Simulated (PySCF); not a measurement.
## Hs⁹¹⁺: ionisation energy

Hs⁹¹⁺ [Ne] 3s2 3p5 [3p1/2^2 3p3/2^3, M_J = 3/2] → Hs⁹²⁺ [Ne] 3s2 3p4 [3p1/2^2 3p3/2^2, M_J = 2], as a difference of total energies. Computed with PySCF 2.14 in an even-tempered Gaussian basis (17 s from 43 bohr⁻², ratio 2.4; 15 p from 55 bohr⁻², ratio 2.4; 4 d from 190 bohr⁻², ratio 2.6; 4 f from 280 bohr⁻², ratio 2.6), with the two-component X2C-1e Hamiltonian. Correlated levels: 1s2 frozen; the 44 highest virtual spinors dropped. "Screened" scales the spin-orbit matrix elements by Boettger's factors to mimic the two-electron term; Breit and QED terms are absent.

```
                    method  ionisation energy (eV)
           GHF (spin-free)                 15005.2
          GMP2 (spin-free)                 15006.7
 GHF (screened spin-orbit)                 14425.0
GMP2 (screened spin-orbit)                 14426.5
```

Breit and QED terms and the two-electron picture change are absent.

The spin-free rows relax to the high-spin LS determinant and lack the spin-orbit shift.

The labels give the starting determinants; with spin-orbit coupling the two ends relaxed to ⟨J²⟩ = 3.75, ⟨L²⟩ = 2.29, ⟨S²⟩ = 1.04 and ⟨J²⟩ = 6.00, ⟨L²⟩ = 3.54, ⟨S²⟩ = 1.57.

For comparison: 14400 ± 300 eV (theoretical estimate listed by NIST; NIST Atomic Spectra Database, ionization energies).
